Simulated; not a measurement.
Reactions of `F[SiH]1C[N]1[GeH3]`.

Isolated molecules relaxed with PBE0-D4/def2-TZVP; ΔE leaves out vibrations. CCSD(T)/CBS adds triple-zeta CCSD(T) − MP2 to the extrapolated MP2 energy (def2 sets, frozen cores). This one scheme is used for every species. Functionals use def2-TZVPP. B3LYP here is the variant with VWN-RPA as its local correlation; programs differ in this. For Ge, Se outer-core shells are correlated without core-valence functions, which leaves a few kJ/mol of doubt a bond. Scalar relativity is left out up to krypton. Each species was taken in one conformer, which may not be the lowest.

```tsv
reaction	B3LYP-D4 (kcal/mol)
`F[SiH]1C[N]1[GeH3]` + H₂Se → `[GeH3][SeH]` + `F[SiH]1CN1`	-7.5
`F[SiH]1C[N]1[GeH3]` + `CBS` → `CB[S][GeH3]` + `F[SiH]1CN1`	-3.9
`F[SiH]1C[N]1[GeH3]` + `F[SiH2][AlH2]` → `F[SiH2][AlH][GeH3]` + `F[SiH]1CN1`	-2.1
`F[SiH]1C[N]1[GeH3]` + `BC` → `C[BH][GeH3]` + `F[SiH]1CN1`	7.5
`F[SiH]1C[N]1[GeH3]` + `[SH][GeH3]` → `[GeH3][S][GeH3]` + `F[SiH]1CN1`	-5.9
```

Question: Give the CCSD(T)/CBS values in the same order. (Best estimate.)

Answer: The calculation gave: -7.2, -3.9, -2.2, 7.1, -6.3 kcal/mol.

Largest T1 diagnostic: 0.013, for `CBS`.

Wall-clock times of runs on species here (3 to 11 atoms): PBE0-D4/def2-TZVPP single point (12 runs), 0.56 to 3.7 s each; PBE0-D4/def2-TZVP vibrational analysis (9 runs), 4.5 s to 2.3 min each. They ran on 2 to 4 threads of various AMD EPYC, Arm Neoverse and Intel Xeon processors (where recorded). Some hosts were shared, so the times are rough. The program was a development build.
